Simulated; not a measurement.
Species: Cn. Configuration: [Rn] 5f14 6d9.75 7s2 7p0.25 (fractional occupations, a model configuration). All-electron calculation, scalar-relativistic Kohn-Sham, BP86, spin-polarised, spherical densities, finite nucleus; open shells are filled with parallel spins first (spin-orbit coupling, left out, can overturn this in heavy ions); Fermi nuclear charge, rms radius 6.07 fm (estimated from 0.836 A^(1/3) + 0.57 fm). Program: a radial shooting solver on a logarithmic mesh with Libxc functionals.

Normalised radial functions P(r) = r R(r), r in bohr:

```
   r/bohr * 7s down (the largest magnitude, 0.744, reaches the edge; | marks zero)
 0.001997                             | *
 0.003305                             | *
 0.005428                             | *
 0.008913                             |*
  0.01475                           * |
  0.02423                          *  |
  0.03979                            *|
  0.06586                             |   *
   0.1082                             |*
    0.179                      *      |
    0.294                             |    *
   0.4828                             | *
   0.7991                *            |
    1.312                             |           *
    2.155                             |                          *
    3.567                             |             *
    5.858                             | *
    9.697                             *
    15.92                             *
```

7s down: eigenvalue -10.049 eV, 6 radial nodes at r = 0.0101, 0.0446, 0.116, 0.251, 0.509, 1.10 bohr, <r> = 2.43 bohr, 90 % of the charge inside 3.57 bohr.

The calculation behind this needed 0.43 s of wall time on one thread (processor not recorded).
